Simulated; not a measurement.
Values are calculated unless marked as measured or tabulated.
All-electron atom: the titanium ion Ti4+ in [Ar]. Level of theory: scalar-relativistic Kohn-Sham, PBE, spin-polarised, spherical densities, finite nucleus; Fermi nuclear charge, rms radius 3.5921 fm (a radial shooting solver on a logarithmic mesh with Libxc functionals).

Unscreened Slater integrals over Kohn-Sham orbitals (cm^-1). They are taken over the spin-up orbitals. Empty in this configuration: 3d.

\begin{tabular}{lr}
integral & value \\ \hline
F0(3p,3p) & 192760 \\
F2(3p,3p) & 97577 \\
F0(3p,3s) & 197450 \\
G1(3p,3s) & 131790 \\
F0(3p,2p) & 260620 \\
F2(3p,2p) & 51830 \\
G0(3p,2p) & 20562 \\
G2(3p,2p) & 21334 \\
F0(3p,2s) & 255920 \\
G1(3p,2s) & 15804 \\
F0(3p,3d) & 182440 \\
F2(3p,3d) & 89024 \\
G1(3p,3d) & 110180 \\
G3(3p,3d) & 67720 \\
F0(3s,3s) & 202610 \\
F0(3s,2p) & 268510 \\
G1(3s,2p) & 22340 \\
F0(3s,2s) & 264830 \\
G0(3s,2s) & 17879 \\
F0(3s,3d) & 186770 \\
G2(3s,3d) & 84997 \\
F0(2p,2p) & 692410 \\
F2(2p,2p) & 324650 \\
F0(2p,2s) & 643530 \\
G1(2p,2s) & 375100 \\
F0(2p,3d) & 236080 \\
F2(2p,3d) & 44685 \\
G1(2p,3d) & 32180 \\
G3(2p,3d) & 18229 \\
F0(2s,2s) & 611580 \\
F0(2s,3d) & 235240 \\
G2(2s,3d) & 28683 \\
F0(3d,3d) & 174270 \\
F2(3d,3d) & 84167 \\
F4(3d,3d) & 53122 \\
\end{tabular}

The calculation behind this took 5.7 s (wall time) on one thread (processor not recorded).
